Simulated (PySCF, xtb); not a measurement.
In(Cl)3(SH2) (Cl3H2InS), SMILES S.[Cl][In]([Cl])[Cl] (of its parts, which are bonded in the computed structure), neutral, multiplicity 1.

Harmonic wavenumbers (cm⁻¹) from GFN2-xTB (xtb) at its own minimum, in rising order: 27, 58, 68, 81, 86, 92, 154, 266, 306, 316, 366, 388, 1114, 2390, 2391.

**Question.** What does B3LYP-D3(BJ)/def2-SVP (PySCF) give at its own minimum? (An estimate is asked for; the answer gives what the named calculation found.)

**Answer.** 59, 63, 87, 93, 107, 136, 177, 325, 369, 379, 440, 472, 1186, 2651, 2671. Paired by order, the mean absolute difference is 74 cm⁻¹ and the zero-point energies are 11.6 and 13.2 kcal/mol.
